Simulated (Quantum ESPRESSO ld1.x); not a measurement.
Task: The aim is the einsteinium ion Es3+ in [Rn] 5f10. This ld1.x (Quantum ESPRESSO 7.5) run was made with `OMP_NUM_THREADS=1 ld1.x < ld1.in > ld1.out`. Can the result be used? Name any fault.

```
 &input
    zed=99.0,
    iswitch=1,
    rel=2,
    dft='BLYP',
    config='[Rn] 5f10',
    lsmall=.true.,
    rmax=3.0,
    prefix='ld1',
    max_out_wfc=37,
    file_charge='ld1.rho',
 /
```

Output (excerpt):

```
     Program LD1 v.7.5 starts

 classical turning point too close to mesh           6           1           1   [69 such lines]
 classical turning point too close to mesh           6           1          -2   [69 such lines]
     Message from routine scf:
     warning: at least one error in KS equations
     --------------------------- All-electron run ----------------------------

     dirac relativistic calculation

     atomic number is 99.00
     dft =BLYP   lsd =0 sic =0 latt =0  beta=0.20 tr2=1.0E-14
     Exchange-correlation= BLYP
                           (   1   3   1   3   0   0   0)
     mesh =1713 r(mesh) =   3.00681 a.u. xmin = -8.00 dx = 0.00800
     1 Ry =  13.60569312 eV, c = 137.03599908

     n l j   nl                  e(Ry)          e(Ha)          e(eV)
     Spin orbit split results
     1 0 0.5 1S 1( 2.00)    -10245.7202     -5122.8601   -139400.1245
     2 0 0.5 2S 1( 2.00)     -1993.5871      -996.7935    -27124.1342
     2 1 0.5 2P 1( 2.00)     -1926.6807      -963.3403    -26213.8260
     2 1 1.5 2P 1( 4.00)     -1518.1440      -759.0720    -20655.4018
     3 0 0.5 3S 1( 2.00)      -537.6008      -268.8004     -7314.4314
     3 1 0.5 3P 1( 2.00)      -507.4143      -253.7072     -6903.7236
     3 1 1.5 3P 1( 4.00)      -411.4260      -205.7130     -5597.7360
     4 0 0.5 4S 1( 2.00)      -164.7892       -82.3946     -2242.0709
     4 1 0.5 4P 1( 2.00)      -150.9495       -75.4748     -2053.7732
     4 1 1.5 4P 1( 4.00)      -124.8878       -62.4439     -1699.1855
     3 2 1.5 3D 1( 4.00)      -365.4893      -182.7447     -4972.7354
     3 2 2.5 3D 1( 6.00)      -346.9443      -173.4721     -4720.4174
     5 0 0.5 5S 1( 2.00)       -60.0467       -30.0233      -816.9764
     5 1 0.5 5P 1( 2.00)       -54.2921       -27.1461      -738.6820
     5 1 1.5 5P 1( 4.00)       -47.1719       -23.5859      -641.8063
     4 2 1.5 4D 1( 4.00)      -103.4633       -51.7316     -1407.6895
     4 2 2.5 4D 1( 6.00)       -98.8078       -49.4039     -1344.3488
     6 0 0.5 6S 1( 2.00)       -28.9844       -14.4922      -394.3524
     5 2 1.5 5D 1( 4.00)       -38.6204       -19.3102      -525.4573
     5 2 2.5 5D 1( 6.00)       -37.4631       -18.7315      -509.7112
     4 3 2.5 4F 1( 6.00)       -70.6444       -35.3222      -961.1658
     4 3 3.5 4F 1( 8.00)       -69.3508       -34.6754      -943.5663
     6 1 0.5 6P 1( 2.00)        -7.4444        -3.7222      -101.2868
     6 1 1.5 6P 1( 4.00)        -7.4444        -3.7222      -101.2868
     5 3 2.5 5F 1( 6.00)       -12.7470        -6.3735      -173.4313
     5 3 3.5 5F 1( 4.00)       -12.5600        -6.2800      -170.8873
     Averaged results
     1 0     1S 1( 2.00)    -10245.7202     -5122.8601   -139400.1245
     2 0     2S 1( 2.00)     -1993.5871      -996.7935    -27124.1342
     2 1     2P 1( 6.00)     -1654.3229      -827.1615    -22508.2099
     3 0     3S 1( 2.00)      -537.6008      -268.8004     -7314.4314
     3 1     3P 1( 6.00)      -443.4221      -221.7111     -6033.0652
     4 0     4S 1( 2.00)      -164.7892       -82.3946     -2242.0709
     4 1     4P 1( 6.00)      -133.5751       -66.7875     -1817.3814
     3 2     3D 1(10.00)      -354.3623      -177.1811     -4821.3446
     5 0     5S 1( 2.00)       -60.0467       -30.0233      -816.9764
     5 1     5P 1( 6.00)       -49.5453       -24.7727      -674.0982
     4 2     4D 1(10.00)      -100.6700       -50.3350     -1369.6851
     6 0     6S 1( 2.00)       -28.9844       -14.4922      -394.3524
     5 2     5D 1(10.00)       -37.9260       -18.9630      -516.0097
     4 3     4F 1(14.00)       -69.9052       -34.9526      -951.1089
     6 1     6P 1( 6.00)        -7.4444        -3.7222      -101.2868
     5 3     5F 1(10.00)       -12.6401        -6.3201      -171.9776

     final scf error:  6.6E-15 reached in  35 iterations

     Etot =  -67964.520289 Ry,  -33982.260145 Ha, -924704.406309 eV

     Ekin =   87160.517372 Ry,   43580.258686 Ha, 1185879.251798 eV
     Encl = -176520.248026 Ry,  -88260.124013 Ha,-2401680.324633 eV
     Eh   =   22465.843019 Ry,   11232.921509 Ha,  305663.365864 eV
     Exc  =   -1070.632654 Ry,    -535.316327 Ha,  -14566.699338 eV
```

Result: No (not converged). The line at issue: rmax=3.0. The mesh cuts the orbital tails; the cycle ends with warnings and the numbers are not to be used. The sound input gives -34006.98 hartree.

Of two timed runs behind this, the shorter took 1.2 s of wall time and the longer 1.6 s, on one thread of Intel Xeon at 2.6 GHz. The hosts were shared with other jobs.
